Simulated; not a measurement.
Effect of the nuclear size on neutral flerovium, [Rn] 5f14 6d10 7s2 7p2. Method: Dirac Kohn-Sham, BLYP, spin-unpolarised, spherical densities, finite nucleus; open shells are shared between the two j in proportion to 2j + 1; Fermi nuclear charge, rms radius 6.1 fm; computed with a radial shooting solver on a logarithmic mesh with Libxc functionals. The rms radius is varied about that value; shifts are against it.

| rms radius (fm) | total energy shift (eV) | density at nucleus (e/bohr^3) | 1s1/2 shift (meV) | 2s1/2 shift (meV) | 6s1/2 shift (meV) | 6p1/2 shift (meV) | 7s1/2 shift (meV) | 7p1/2 shift (meV) | 7p3/2 shift (meV) |
|---|---|---|---|---|---|---|---|---|---|
| 5.1209 | -1010 | 4.98e+07 | -355000 | -77700 | -409 | -61.7 | -53.2 | -2.77 | 2.64 |
| 5.713 | -402 | 4.477e+07 | -141000 | -30900 | -163 | -24.6 | -21.1 | -1.11 | 1.05 |
| 6.1036 | 0 | 4.197e+07 | 0.000 | 0.000 | 0.000 | 0.000 | 0.000 | 0.000 | 0.000 |
| 6.6468 | 560 | 3.862e+07 | 197000 | 43000 | 226 | 34.5 | 29.4 | 1.56 | -1.47 |
| 7.5013 | 1440 | 3.431e+07 | 508000 | 111000 | 583 | 89.3 | 75.6 | 4.05 | -3.80 |

Slopes of the eigenvalues against <r^2> in GHz/fm^2, as finite differences over the two radii next to the reference (eigenvalue slopes, not the field-shift constants of lines): 1s1/2 7090000, 2s1/2 1550000, 6s1/2 8150, 6p1/2 1240, 7s1/2 1060, 7p1/2 56.0, 7p3/2 -52.9.

Timing: 5 timed runs behind this took 0.31 to 0.32 s of wall time each (median 0.31 s), on one thread (processor not recorded).
